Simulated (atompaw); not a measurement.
# Building the PAW (atompaw) potential for Th (Z = 90) (LDA (PW92), scalar-relativistic).

Th (Z = 90), PAW, made with atompaw 4.2.0.5 (LDA (PW92), scalar-relativistic). Core [Xe] 4f14 5d10, reference 5f0 6s2 6p6 6d2 7s1.5 7p0 (charge +0.5). Waves: 6s (bound): rc 2.40 bohr; 7s (bound): rc 2.75 bohr; 6p (bound): rc 2.15 bohr; 7p (bound, empty): rc 3.00 bohr; 6d (bound): rc 3.00 bohr; 6d channel at 4.7 Ry: rc 3.00 bohr; 5f (bound, empty): rc 2.35 bohr; 5f channel at 2.3 Ry: rc 3.00 bohr. Local part: bessel scheme, radius 3.00 bohr. Core correction: smooth core density matched at 2.55 bohr. Augmentation charge: besselshape compensation charge, radius 3.00 bohr; PAW radius 3.00 bohr; waves and projectors: custom polynom gramschmidtortho.

All-electron outer shells of the reference configuration (LDA (PW92), scalar-relativistic, ld1.x):

```csv
shell,level (eV),outermost node (bohr),outermost maximum (bohr)
5p,-193.47,0.42,0.73
5d,-93.89,0.44,0.84
6s,-49.08,0.81,1.40
6p,-26.38,0.92,1.67
7s,-7.07,1.81,3.45
5f,-6.89,0.46,1.15
6d,-5.92,1.12,2.43
7p,-3.41,2.25,4.60
```

Calculated quality:

- Cutoffs needed: 12 Ry and 21 Ry (the cutoffs (Ry, on a coarse ladder) from which the occupation-weighted sum of valence levels, in a spherical-Bessel basis at the reference potential, stays within 10 and 1 mRy of its value at 400 Ry) The cutoffs count occupied waves only; the empty 5f level needs 21 Ry at the loose tolerance.
- Ghost test: no extra level below or beside the all-electron valence levels (s, p, d, f tested) (spherical-Bessel basis up to 400 Ry, 20 bohr box)
- Lowest eigenvalue of the overlap operator: 0.55 (s channel)
- Overlap eigenvalues printed by atompaw (projector basis): 0.368, 0.74, 0.899, 1.63, 2.86, 7.97, 51.9, 60.6
- Share of each valence orbital outside the PAW sphere: 6s 1 %, 7s 76 %, 6p 5 %, 7p 93 %, 6d 43 %, 5f 5 %

Generation and tests took about 17 s on one core of a shared server CPU.
